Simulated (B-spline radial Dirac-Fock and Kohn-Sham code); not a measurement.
# Ac²⁺: non-radiative channels of the 4p1/2 vacancy

System: the Ac²⁺ ion, configuration [Rn] 7s1.

Input of the calculation (task.json; shells as n, l, electrons):

```json
{"items": [{
  "Z": 89,
  "q": 2,
  "cfg": [[1, 0, 2], [2, 0, 2], [2, 1, 6], [3, 0, 2], [3, 1, 6], [3, 2, 10], [4, 0, 2], [4, 1, 6], [4, 2, 10], [4, 3, 14], [5, 0, 2], [5, 1, 6], [5, 2, 10], [6, 0, 2], [6, 1, 6], [7, 0, 1]],
  "A": 227,
  "rrms": 5.6697,
  "do": ["binding", "quiet", "decay"],
  "holes": ["K", "L1", "L2", "L3", "M1", "M2", "M3", "M4", "M5", "N1", "N2", "N3", "N4", "N5", "N6", "N7"]
}]}
```

Launch: `python xray_run.py task.json out`

Model: a relativistic independent-particle model: LDA orbitals of the hole state, radiative multipoles to third order, Auger rates from the Coulomb interaction with a continuum orbital, Dirac-Fock energies. Program: a radial atomic solver. Kinetic energies are configuration averages from the vacuum level; the two-hole energies are estimated from single-hole states.

```tsv
transition	kinetic energy (eV)	width (meV)	share (%)
N2-N3O4	63.05	198	1.5
N2-N4N6	66.13	1490	11.1
N2-N3O5	69.83	319	2.4
N2-N4N7	71.51	3440	25.8
N2-N5N6	98.79	684	5.1
N2-N5N7	109.8	186	1.4
N2-N4O1	113.2	724	5.4
N2-N4O2	174.8	579	4.3
N2-N5O2	209.8	476	3.6
N2-N4O3	218.6	763	5.7
N2-N4O4	312.7	414	3.1
N2-N4O5	318.9	630	4.7
N2-N6N7	435.3	231	1.7
N2-N6O2	538.9	385	2.9
N2-N7O2	547.3	595	4.5
N2-N7O4	685.1	237	1.8
```

Coster-Kronig rates are the weakest part of this model and often come out 1.5 to 2.5 times too large. Super-Coster-Kronig decay this fast strains the one-particle picture, and such widths tend to come out too large. The listed channels hold 85 % of the non-radiative rate. Summed by principal shells, of 13.3 eV in all: NNO 45.7 %, NNN 45.5 %, NNP 5.6 %, NOO 2.5 %, NOP 0.5 %.
